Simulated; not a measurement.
Reactions of `C[O][Sc]([F])[F]`.

Gas-phase electronic energies from the program, PBE0-D4/def2-TZVP geometries. CCSD(T)/CBS adds triple-zeta CCSD(T) − MP2 to the extrapolated MP2 energy (def2 sets, frozen cores). This one scheme is used for every species. Functionals use def2-TZVPP. B3LYP here is the variant with VWN-RPA as its local correlation; programs differ in this. Triplets are unrestricted, without spin–orbit coupling. def2 core potentials past Kr. For Hf, Sc outer-core shells are correlated without core-valence functions, which leaves a few kJ/mol of doubt a bond. Scalar relativity is left out up to krypton. One conformer a species, not always the lowest.

```json
{"reaction": "`C[O][Sc]([F])[F]` + `CB(O)S` → `[CH3][Sc]([F])[F]` + `COB(O)S`", "CCSD(T)/CBS(def2) (eV)": "?"}
{"reaction": "`C[O][Sc]([F])[F]` + CH₄ → `[CH3][Sc]([F])[F]` + CH₃OH", "CCSD(T)/CBS(def2) (eV)": "?"}
{"reaction": "`C[O][Sc]([F])[F]` + `[SiH3]OBS` → `[F][Sc]([F])[O][SiH3]` + `COBS`", "CCSD(T)/CBS(def2) (eV)": "-0.28"}
{"reaction": "`C[O][Sc]([F])[F]` + `O[SiH3]` → `[F][Sc]([F])[O][SiH3]` + CH₃OH", "CCSD(T)/CBS(def2) (eV)": "-0.19"}
{"reaction": "`C[O][Sc]([F])[F]` + `O[SiH2][SiH](O)F` → `CO[SiH2][SiH](O)F` + `[OH][Sc]([F])[F]`", "CCSD(T)/CBS(def2) (eV)": "?"}
{"reaction": "`C[O][Sc]([F])[F]` → `[CH2]` (triplet) + `[OH][Sc]([F])[F]`", "CCSD(T)/CBS(def2) (eV)": "4.00"}
{"reaction": "`C[O][Sc]([F])[F]` + H₂O → `[OH][Sc]([F])[F]` + CH₃OH", "CCSD(T)/CBS(def2) (eV)": "0.11"}
{"reaction": "`C[O][Sc]([F])[F]` + `NC(O)O` → `COC(N)O` + `[OH][Sc]([F])[F]`", "CCSD(T)/CBS(def2) (eV)": "-0.03"}
{"reaction": "`C[O][Sc]([F])[F]` + HCl → `[F][Sc]([F])[Cl]` + CH₃OH", "CCSD(T)/CBS(def2) (eV)": "-0.31"}
{"reaction": "`C[O][Sc]([F])[F]` + `[Cl][Hf]([Cl])([Cl])[Cl]` → `[F][Sc]([F])[Cl]` + `C[O][Hf]([Cl])([Cl])[Cl]`", "CCSD(T)/CBS(def2) (eV)": "-0.30"}
```

Task: Fill in the missing values. (Best estimate.)

Result: the program gave: `C[O][Sc]([F])[F]` + `CB(O)S` → `[CH3][Sc]([F])[F]` + `COB(O)S`: +0.83 eV; `C[O][Sc]([F])[F]` + CH₄ → `[CH3][Sc]([F])[F]` + CH₃OH: +2.13 eV; `C[O][Sc]([F])[F]` + `O[SiH2][SiH](O)F` → `CO[SiH2][SiH](O)F` + `[OH][Sc]([F])[F]`: +0.07 eV.

Largest T1 diagnostic: 0.017, for `[OH][Sc]([F])[F]`.

Wall-clock times of runs on species here (2 to 13 atoms): PBE0-D4/def2-TZVPP single point (21 runs), 0.2 to 13 s each on 2 to 4 threads, plus one NVIDIA H100 GPU for one of the runs; PBE0-D4/def2-TZVP relaxation (21 runs), 0.65 to 92 s each on 2 to 4 threads, plus one NVIDIA H100 GPU for 3 of the runs; CCSD(T)/def2-TZVPP single point (21 runs), 0.25 s to 3.5 min each on 2 to 4 threads, plus one NVIDIA H100 GPU for 3 of the runs; PBE0-D4/def2-TZVP vibrational analysis (17 runs), 0.8 s to 2.2 min each on 2 to 4 threads. They ran on various AMD EPYC, Arm Neoverse and Intel Xeon processors (where recorded). Some hosts and some GPUs were shared with other jobs. The program was a development build.
